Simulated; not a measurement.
The neptunium ion Np26+, configuration [Kr] 4d10 4f14 5s2 5p5. All-electron calculation, scalar-relativistic Kohn-Sham, exchange-only LDA, spin-polarised, spherical densities, point nucleus; open shells are filled with parallel spins first (spin-orbit coupling, left out, can overturn this in heavy ions). Program: a radial shooting solver on a logarithmic mesh with Libxc functionals.

Normalised radial functions P(r) = r R(r), r in bohr:

| r | 4f down | 5s up |
|---|---|---|
| 0.001535 | 0.0000 | 0.2144 |
| 0.001745 | 0.0000 | 0.2295 |
| 0.001999 | 0.0000 | 0.2456 |
| 0.002272 | 0.0000 | 0.2607 |
| 0.002603 | 0.0000 | 0.2761 |
| 0.002958 | 0.0000 | 0.2895 |
| 0.003362 | 0.0000 | 0.3013 |
| 0.003852 | 0.0000 | 0.3114 |
| 0.004378 | 0.0000 | 0.3176 |
| 0.004976 | 0.0000 | 0.3198 |
| 0.005701 | 0.0001 | 0.3163 |
| 0.006479 | 0.0001 | 0.3064 |
| 0.007423 | 0.0001 | 0.2874 |
| 0.008437 | 0.0002 | 0.2602 |
| 0.009589 | 0.0004 | 0.2227 |
| 0.01099 | 0.0006 | 0.1708 |
| 0.01249 | 0.0009 | 0.1100 |
| 0.01431 | 0.0015 | 0.0330 |
| 0.01626 | 0.0023 | -0.0496 |
| 0.01848 | 0.0037 | -0.1393 |
| 0.02117 | 0.0059 | -0.2374 |
| 0.02406 | 0.0091 | -0.3259 |
| 0.02735 | 0.0139 | -0.4023 |
| 0.03133 | 0.0217 | -0.4592 |
| 0.03561 | 0.0328 | -0.4787 |
| 0.0408 | 0.0502 | -0.4517 |
| 0.04637 | 0.0741 | -0.3736 |
| 0.0527 | 0.1078 | -0.2420 |
| 0.06038 | 0.1580 | -0.0501 |
| 0.06862 | 0.2227 | 0.1623 |
| 0.07799 | 0.3082 | 0.3776 |
| 0.08936 | 0.4259 | 0.5677 |
| 0.1016 | 0.5642 | 0.6666 |
| 0.1164 | 0.7407 | 0.6449 |
| 0.1322 | 0.9309 | 0.4843 |
| 0.1503 | 1.1362 | 0.1965 |
| 0.1722 | 1.3557 | -0.1992 |
| 0.1957 | 1.5447 | -0.5751 |
| 0.2242 | 1.7027 | -0.8689 |
| 0.2548 | 1.7896 | -0.9531 |
| 0.2896 | 1.8009 | -0.7985 |
| 0.3318 | 1.7231 | -0.3823 |
| 0.3771 | 1.5701 | 0.1699 |
| 0.4286 | 1.3555 | 0.7556 |
| 0.4911 | 1.0864 | 1.2675 |
| 0.5582 | 0.8238 | 1.5379 |
| 0.6395 | 0.5655 | 1.5553 |
| 0.7268 | 0.3634 | 1.3522 |
| 0.826 | 0.2117 | 1.0245 |
| 0.9464 | 0.1053 | 0.6545 |
| 1.076 | 0.0478 | 0.3684 |
| 1.222 | 0.0187 | 0.1764 |
| 1.401 | 0.0057 | 0.0664 |
| 1.592 | 0.0015 | 0.0216 |
| 1.824 | 0.0003 | 0.0051 |
| 2.073 | 0.0000 | 0.0010 |

4f down: eigenvalue -1035.2 eV, 0 radial nodes, <r> = 0.339 bohr, 90 % of the charge inside 0.520 bohr. 5s up: eigenvalue -922.55 eV, 4 radial nodes at r = 0.0151, 0.0623, 0.161, 0.363 bohr, <r> = 0.616 bohr, 90 % of the charge inside 0.860 bohr.

Time and hardware: the run behind this took 0.27 s of wall time on one thread (processor not recorded).
